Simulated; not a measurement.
C₂H₇NSn (`C=[N][SnH2][CH3]`) at its PBE0-D4/def2-TZVP geometry, where that method's forces vanish. Total charge 0; spin multiplicity 1. Sn: def2 effective core potential.

```xyz
11

C     0.2784    2.2292    0.7782
N     0.8647    1.2423    0.2654
Sn   -0.2207   -0.1248   -0.8272
C     0.0791   -2.0149    0.1111
H    -0.7991    2.4548    0.6918
H     0.8517    2.9556    1.3721
H    -1.8668    0.3746   -0.8035
H     0.4076   -0.0947   -2.4154
H     1.1476   -2.2222    0.1669
H    -0.3332   -1.9947    1.1197
H    -0.4093   -2.8052   -0.4591
```

Q: What forces (eV/Å) does r2SCAN-D4/def2-TZVPP give on these atoms in the Gaussian-basis code of the program? (Estimate.)

A: The calculation gave: 
```
C1  -0.121  0.190  0.099
N2   0.230 -0.151 -0.047
Sn3 -0.087 -0.019 -0.104
C4   0.022 -0.075  0.042
H5  -0.041  0.022  0.003
H6   0.011  0.014  0.013
H7  -0.020  0.002  0.001
H8   0.009 -0.002  0.002
H9  -0.026  0.004  0.000
H10  0.010 -0.002 -0.024
H11  0.013  0.018  0.015
```

Wall times of runs on this molecule (11 atoms): PBE0-D4/def2-TZVPP single point, 2.4 s; r2SCAN-D4/def2-TZVPP single point, 3.5 s; PBE0-D4/def2-TZVP relaxation, 22 s. They ran on 4 threads of Arm Neoverse V2. The hosts were shared, so the times are rough. The program was a development build.
